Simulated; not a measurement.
A geometry optimisation was started from the structure below. C4H5O2 (charge +1), drawn as CC1=[C+]C1(O)O.

```xyz
11

C      0.8473     0.0238     1.3512
O      1.3928     1.3173    -0.5455
O      1.5535    -1.0828    -0.6129
C     -0.2882    -0.0350     0.5392
C      1.0520     0.0730    -0.0062
C     -1.7638    -0.1333     0.3657
H      1.0561     1.3032    -1.4783
H      2.5408    -0.9932    -0.5798
H     -2.0068    -1.0435    -0.2201
H     -2.2512    -0.1926     1.3605
H     -2.1324     0.7632    -0.1739
```
Charge +1, spin multiplicity 1.

Does this structure survive relaxation with B3LYP (VWN5)-D3(BJ)/def2-TZVP, restricted, and what comes out?

After 20 energy evaluations the energy has fallen by 122.7 kcal/mol and it rearranges, SMILES [H]/[O+]=C(\O)C#CC. Against the intended bonding: No longer counted as bonds: C4–C5 (1.45 → 2.59 Å). The end point (C1): very flat minimum (lowest mode 6 cm⁻¹; its symmetry is not resolved).

Final geometry:
Distances (Å): C1–C4 1.210, C1–C5 1.383, O2–C5 1.296, O2–H7 0.974, O3–C5 1.296, O3–H8 0.974, C4–C6 1.435, C6–H9 1.093, C6–H10 1.096, C6–H11 1.092; angles (°): C4–C1–C5 179.9, C5–O2–H7 116.4, C5–O3–H8 116.4, C1–C4–C6 179.7, C1–C5–O2 118.1, C1–C5–O3 118.1, O2–C5–O3 123.7, C4–C6–H9 110.5, C4–C6–H10 109.1, C4–C6–H11 110.8, H9–C6–H10 108.1, H9–C6–H11 109.9, H10–C6–H11 108.4.

Another start of this set ends 10.9 kcal/mol lower at this level (C3H5 + CO2, closest contact C···O 2.57 Å; C1). Bonds are judged by distance (1.2 times the sum of covalent radii, 1.32 for bridging hydrogen, 1.5 where pieces are held stiffly; atoms across a flat four-ring of two O, N, S or halogen bridges, and doubly bridged s-block atoms, are not joined).
